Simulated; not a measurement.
## Abstraction of F: Si2H3F3 + CHBrCl → SiH(SiH2)F2 + CHBrClF

Species: Si2H3F3 `F[SiH2][SiH](F)F`, singlet; CHBrCl `Cl[CH]Br`, doublet; SiH(SiH2)F2, doublet; CHBrClF (bromochlorofluoromethane) `FC(Cl)Br`, singlet. A radical takes F: the energy is the difference in strength between the Si–F bond broken and the C–F bond made.

Shapes, held fixed at every level: PBE0-D4/def2-TZVP. Flexible molecules stand in one conformer, not always the lowest. Programs: an electronic-structure code. Electronic energies: no zero-point or thermal term.

```csv
level,kind,ΔE (kJ/mol),less CCSD(T)/def2-TZVPP
HF/def2-TZVPP,Hartree–Fock,+178.1,+29.1
PBE-D4/def2-TZVPP,GGA,+130.3,-18.7
B3LYP-D4/def2-TZVPP,global hybrid,+152.5,+3.5
PBE0-D4/def2-TZVPP,global hybrid,+139.1,-9.9
wB97M-V/def2-TZVPP,range-separated hybrid,+147.6,-1.4
B2PLYP/def2-TZVPP,double hybrid,+156.0,+7.0
CCSD/def2-TZVPP,coupled cluster or CI,+154.3,+5.3
CCSD(T)/def2-TZVPP,coupled cluster or CI,+149.0,0.0
```

The highest level, CCSD(T)/def2-TZVPP, gives ΔE = +149.0 kJ/mol; the levels span +130.3 to +178.1. The column of differences is taken from that level and isn't an error. No measured value is set beside it here. Open shells run unrestricted. Relativity is left out for Br. Outer-core shells of Br are correlated in most correlated rows, in sets that cover them unevenly.

Cost: 27 timed runs behind this (inputs of 4 to 8 atoms) needed 1.6 s to 2.3 min of wall time each (median 4.3 s), on 2 to 4 threads of AMD EPYC 7R13 or Arm Neoverse V2 (where recorded), plus one NVIDIA H100 GPU for one of the runs. Some hosts and some GPUs were shared, and the program was a development build.
